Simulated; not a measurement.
**Molecular dynamics of C2H7BOS**

Input file:

```yaml
crystal:
  periodic: [false, false, false]
  atoms:
    - { symbol: B, position_ang: [-0.2225, -0.028, -0.379] }
    - { symbol: S, position_ang: [1.8981, -0.5391, -0.7063] }
    - { symbol: O, position_ang: [-0.5176, 1.262, -0.4414] }
    - { symbol: C, position_ang: [0.1814, 1.357, 0.8018] }
    - { symbol: H, position_ang: [1.2519, 0.4903, 0.6225] }
    - { symbol: C, position_ang: [-1.06, -1.3386, -0.2018] }
    - { symbol: H, position_ang: [2.0543, 0.3314, -1.6951] }
    - { symbol: H, position_ang: [-0.4471, 1.1599, 1.6656] }
    - { symbol: H, position_ang: [0.6549, 2.3348, 0.8595] }
    - { symbol: H, position_ang: [-1.16, -1.8408, -1.1621] }
    - { symbol: H, position_ang: [-0.5718, -2.0465, 0.4632] }
    - { symbol: H, position_ang: [-2.0616, -1.1424, 0.173] }
magnetization:
  spin_polarized: true
basis:
  gaussian: { orbitals: STO-3G }
hamiltonian:
  xc: lda
md:
  timestep: 0.5
  n_steps: 150
  ensemble: nve
  temperature: 300.0
  initial_velocities: maxwell_boltzmann
  seed: 150786
```

Command:

```bash
$ dft run input.yaml --threads 1 --pin off --max-ram 2048MiB --backend cpu --events-out ev --progress --plain --runs-dir out
```

It starts from a rough guess of a transition structure, not a stationary point.

Output, in part (one step line in 3, the closing report, with atoms numbered from 0):

```
md step     0: t =     0.00 fs  T =   300.0 K  F+E_penalty+E_count = -15481.15211402 eV  E_kin = 0.387780 eV  conserved = -15480.76433402 eV  (25 SCF iters)
md step     3: t =     1.50 fs  T =   288.6 K  F+E_penalty+E_count = -15481.13667976 eV  E_kin = 0.373051 eV  conserved = -15480.76362835 eV  (28 SCF iters)
md step     6: t =     3.00 fs  T =   420.4 K  F+E_penalty+E_count = -15481.30796385 eV  E_kin = 0.543358 eV  conserved = -15480.76460588 eV  (27 SCF iters)
md step     9: t =     4.50 fs  T =   614.4 K  F+E_penalty+E_count = -15481.55947872 eV  E_kin = 0.794191 eV  conserved = -15480.76528729 eV  (27 SCF iters)
md step    12: t =     6.00 fs  T =   775.8 K  F+E_penalty+E_count = -15481.77078165 eV  E_kin = 1.002857 eV  conserved = -15480.76792511 eV  (26 SCF iters)
md step    15: t =     7.50 fs  T =   762.1 K  F+E_penalty+E_count = -15481.74987740 eV  E_kin = 0.985066 eV  conserved = -15480.76481127 eV  (28 SCF iters)
md step    18: t =     9.00 fs  T =   937.1 K  F+E_penalty+E_count = -15481.97636981 eV  E_kin = 1.211254 eV  conserved = -15480.76511593 eV  (25 SCF iters)
md step    21: t =    10.50 fs  T =  1234.9 K  F+E_penalty+E_count = -15482.36643031 eV  E_kin = 1.596226 eV  conserved = -15480.77020463 eV  (28 SCF iters)
md step    24: t =    12.00 fs  T =  1213.7 K  F+E_penalty+E_count = -15482.33389360 eV  E_kin = 1.568882 eV  conserved = -15480.76501152 eV  (29 SCF iters)
md step    27: t =    13.50 fs  T =  1234.0 K  F+E_penalty+E_count = -15482.35967293 eV  E_kin = 1.595095 eV  conserved = -15480.76457768 eV  (28 SCF iters)
md step    30: t =    15.00 fs  T =  1394.2 K  F+E_penalty+E_count = -15482.56749684 eV  E_kin = 1.802081 eV  conserved = -15480.76541625 eV  (28 SCF iters)
md step    33: t =    16.50 fs  T =  1579.5 K  F+E_penalty+E_count = -15482.81064827 eV  E_kin = 2.041639 eV  conserved = -15480.76900896 eV  (28 SCF iters)
md step    36: t =    18.00 fs  T =  1548.4 K  F+E_penalty+E_count = -15482.76658565 eV  E_kin = 2.001488 eV  conserved = -15480.76509751 eV  (28 SCF iters)
md step    39: t =    19.50 fs  T =  1664.6 K  F+E_penalty+E_count = -15482.91790265 eV  E_kin = 2.151640 eV  conserved = -15480.76626252 eV  (27 SCF iters)
md step    42: t =    21.00 fs  T =  1845.4 K  F+E_penalty+E_count = -15483.15467271 eV  E_kin = 2.385410 eV  conserved = -15480.76926282 eV  (27 SCF iters)
md step    45: t =    22.50 fs  T =  1797.1 K  F+E_penalty+E_count = -15483.08815448 eV  E_kin = 2.322980 eV  conserved = -15480.76517415 eV  (28 SCF iters)
md step    48: t =    24.00 fs  T =  1818.0 K  F+E_penalty+E_count = -15483.11522191 eV  E_kin = 2.349998 eV  conserved = -15480.76522353 eV  (28 SCF iters)
md step    51: t =    25.50 fs  T =  1932.2 K  F+E_penalty+E_count = -15483.26380678 eV  E_kin = 2.497614 eV  conserved = -15480.76619253 eV  (26 SCF iters)
md step    54: t =    27.00 fs  T =  2010.1 K  F+E_penalty+E_count = -15483.36765885 eV  E_kin = 2.598222 eV  conserved = -15480.76943683 eV  (27 SCF iters)
md step    57: t =    28.50 fs  T =  1846.0 K  F+E_penalty+E_count = -15483.15159978 eV  E_kin = 2.386118 eV  conserved = -15480.76548173 eV  (25 SCF iters)
md step    60: t =    30.00 fs  T =  1764.1 K  F+E_penalty+E_count = -15483.04743242 eV  E_kin = 2.280239 eV  conserved = -15480.76719359 eV  (27 SCF iters)
md step    63: t =    31.50 fs  T =  1694.4 K  F+E_penalty+E_count = -15482.95734234 eV  E_kin = 2.190118 eV  conserved = -15480.76722389 eV  (27 SCF iters)
md step    66: t =    33.00 fs  T =  1551.5 K  F+E_penalty+E_count = -15482.77149002 eV  E_kin = 2.005477 eV  conserved = -15480.76601323 eV  (26 SCF iters)
md step    69: t =    34.50 fs  T =  1441.7 K  F+E_penalty+E_count = -15482.62893893 eV  E_kin = 1.863594 eV  conserved = -15480.76534508 eV  (26 SCF iters)
md step    72: t =    36.00 fs  T =  1426.8 K  F+E_penalty+E_count = -15482.60852975 eV  E_kin = 1.844287 eV  conserved = -15480.76424311 eV  (26 SCF iters)
md step    75: t =    37.50 fs  T =  1569.2 K  F+E_penalty+E_count = -15482.79540264 eV  E_kin = 2.028394 eV  conserved = -15480.76700893 eV  (26 SCF iters)
md step    78: t =    39.00 fs  T =  1665.3 K  F+E_penalty+E_count = -15482.91879530 eV  E_kin = 2.152606 eV  conserved = -15480.76618924 eV  (26 SCF iters)
md step    81: t =    40.50 fs  T =  1767.5 K  F+E_penalty+E_count = -15483.05150898 eV  E_kin = 2.284640 eV  conserved = -15480.76686848 eV  (26 SCF iters)
md step    84: t =    42.00 fs  T =  1845.0 K  F+E_penalty+E_count = -15483.15182289 eV  E_kin = 2.384865 eV  conserved = -15480.76695794 eV  (26 SCF iters)
md step    87: t =    43.50 fs  T =  1869.1 K  F+E_penalty+E_count = -15483.18299636 eV  E_kin = 2.415981 eV  conserved = -15480.76701583 eV  (25 SCF iters)
md step    90: t =    45.00 fs  T =  1834.7 K  F+E_penalty+E_count = -15483.13829551 eV  E_kin = 2.371582 eV  conserved = -15480.76671356 eV  (26 SCF iters)
md step    93: t =    46.50 fs  T =  1765.0 K  F+E_penalty+E_count = -15483.04612861 eV  E_kin = 2.281441 eV  conserved = -15480.76468768 eV  (26 SCF iters)
md step    96: t =    48.00 fs  T =  1805.6 K  F+E_penalty+E_count = -15483.10063133 eV  E_kin = 2.333889 eV  conserved = -15480.76674224 eV  (26 SCF iters)
md step    99: t =    49.50 fs  T =  1822.8 K  F+E_penalty+E_count = -15483.12257899 eV  E_kin = 2.356184 eV  conserved = -15480.76639512 eV  (26 SCF iters)
md step   102: t =    51.00 fs  T =  1820.5 K  F+E_penalty+E_count = -15483.12099280 eV  E_kin = 2.353178 eV  conserved = -15480.76781516 eV  (26 SCF iters)
md step   105: t =    52.50 fs  T =  1744.1 K  F+E_penalty+E_count = -15483.02028621 eV  E_kin = 2.254449 eV  conserved = -15480.76583735 eV  (27 SCF iters)
md step   108: t =    54.00 fs  T =  1682.3 K  F+E_penalty+E_count = -15482.94234291 eV  E_kin = 2.174553 eV  conserved = -15480.76778965 eV  (27 SCF iters)
md step   111: t =    55.50 fs  T =  1519.4 K  F+E_penalty+E_count = -15482.73060546 eV  E_kin = 1.963946 eV  conserved = -15480.76665939 eV  (27 SCF iters)
md step   114: t =    57.00 fs  T =  1308.6 K  F+E_penalty+E_count = -15482.45594751 eV  E_kin = 1.691445 eV  conserved = -15480.76450250 eV  (27 SCF iters)
md step   117: t =    58.50 fs  T =  1230.8 K  F+E_penalty+E_count = -15482.35668257 eV  E_kin = 1.590951 eV  conserved = -15480.76573137 eV  (27 SCF iters)
md step   120: t =    60.00 fs  T =  1207.0 K  F+E_penalty+E_count = -15482.32644326 eV  E_kin = 1.560211 eV  conserved = -15480.76623184 eV  (27 SCF iters)
md step   123: t =    61.50 fs  T =  1154.9 K  F+E_penalty+E_count = -15482.26076383 eV  E_kin = 1.492887 eV  conserved = -15480.76787699 eV  (27 SCF iters)
md step   126: t =    63.00 fs  T =  1025.4 K  F+E_penalty+E_count = -15482.08936954 eV  E_kin = 1.325451 eV  conserved = -15480.76391838 eV  (27 SCF iters)
md step   129: t =    64.50 fs  T =  1066.6 K  F+E_penalty+E_count = -15482.14568108 eV  E_kin = 1.378727 eV  conserved = -15480.76695440 eV  (27 SCF iters)
md step   132: t =    66.00 fs  T =  1099.2 K  F+E_penalty+E_count = -15482.18689244 eV  E_kin = 1.420807 eV  conserved = -15480.76608494 eV  (28 SCF iters)
md step   135: t =    67.50 fs  T =  1128.9 K  F+E_penalty+E_count = -15482.22368423 eV  E_kin = 1.459275 eV  conserved = -15480.76440894 eV  (26 SCF iters)
md step   138: t =    69.00 fs  T =  1304.1 K  F+E_penalty+E_count = -15482.45078069 eV  E_kin = 1.685698 eV  conserved = -15480.76508227 eV  (28 SCF iters)
md step   141: t =    70.50 fs  T =  1576.3 K  F+E_penalty+E_count = -15482.80437976 eV  E_kin = 2.037473 eV  conserved = -15480.76690658 eV  (28 SCF iters)
md step   144: t =    72.00 fs  T =  1745.1 K  F+E_penalty+E_count = -15483.02473952 eV  E_kin = 2.255740 eV  conserved = -15480.76899997 eV  (29 SCF iters)
md step   147: t =    73.50 fs  T =  1751.2 K  F+E_penalty+E_count = -15483.02757783 eV  E_kin = 2.263600 eV  conserved = -15480.76397739 eV  (29 SCF iters)
md step   150: t =    75.00 fs  T =  1900.3 K  F+E_penalty+E_count = -15483.22507274 eV  E_kin = 2.456336 eV  conserved = -15480.76873712 eV  (26 SCF iters)
Total energy: -15483.22509769 eV, -568.9980274332 hartree
Atom 0 at     0.187796    -0.228103    -0.129141 Å, force     0.180412     0.377366    -2.559137 eV/Å
Atom 1 at     1.819729    -0.796467    -1.011606 Å, force    -1.422172     2.116596     2.033163 eV/Å
Atom 2 at    -0.363005     0.875842     0.476343 Å, force     0.603016    -0.104371    -0.254103 eV/Å
Atom 3 at    -0.156976     2.342174     0.745001 Å, force     2.667637    -2.580412    -2.211157 eV/Å
Atom 4 at     0.800050     2.821308     0.280426 Å, force    -1.363628    -0.908962     0.711582 eV/Å
Atom 5 at    -0.982971    -1.282145    -0.640033 Å, force    -0.451716    -1.071596    -0.805303 eV/Å
Atom 6 at     2.735849     0.219795    -0.642849 Å, force    -1.017717    -0.796985    -0.165271 eV/Å
Atom 7 at    -0.132778     2.425372     1.822037 Å, force    -0.196126     0.579023     1.167588 eV/Å
Atom 8 at    -1.034367     2.754233     0.256790 Å, force    -0.799131     0.964632     0.006715 eV/Å
Atom 9 at    -0.615766    -1.992738    -1.436149 Å, force     0.485955     0.426991     1.003171 eV/Å
Atom 10 at    -1.341401    -1.933133     0.188492 Å, force     0.123824     0.185500    -0.163269 eV/Å
Atom 11 at    -1.938030    -0.959108    -1.179064 Å, force     1.189646     0.812219     1.236023 eV/Å
Dipole moment:     0.130507     0.574993     0.220009 e Å
```

The run went to its last step. The conserved energy stayed within 0.54 meV per atom of its start (net change -0.37 meV per atom), so the integration is sound. The system heated up, since it started high on the potential surface and ran downhill. A run of 0.075 ps of so small a system gives no equilibrium averages. The orbitals stay closed-shell, which can raise the energy where a bond breaks towards radicals; this wasn't checked here. Limits of this set-up: minimal basis.

The step under study would form S2–H5, B1–C4 and break B1–S2, C4–H5. These pairs go: S2–H5 1.80 → 3.97 Å, B1–C4 1.86 → 2.74 Å, B1–S2 2.21 → 1.94 Å, C4–H5 1.39 → 1.17 Å. In the last frame they stand as before the step (other bonds may differ from the relaxed reactants and products). It ends as one piece, C2H7BOS. Pairs count as bonded within 1.25 times the sum of covalent radii (0.12 Å more for H–H).

Last frame:

```xyz
12
Properties=species:S:1:pos:R:3
B 0.188 -0.228 -0.129
S 1.820 -0.796 -1.012
O -0.363 0.876 0.476
C -0.157 2.342 0.745
H 0.800 2.821 0.280
C -0.983 -1.282 -0.640
H 2.736 0.220 -0.643
H -0.133 2.425 1.822
H -1.034 2.754 0.257
H -0.616 -1.993 -1.436
H -1.341 -1.933 0.189
H -1.938 -0.959 -1.179
```

Run time: 11 min on 1 CPU thread of a shared host.
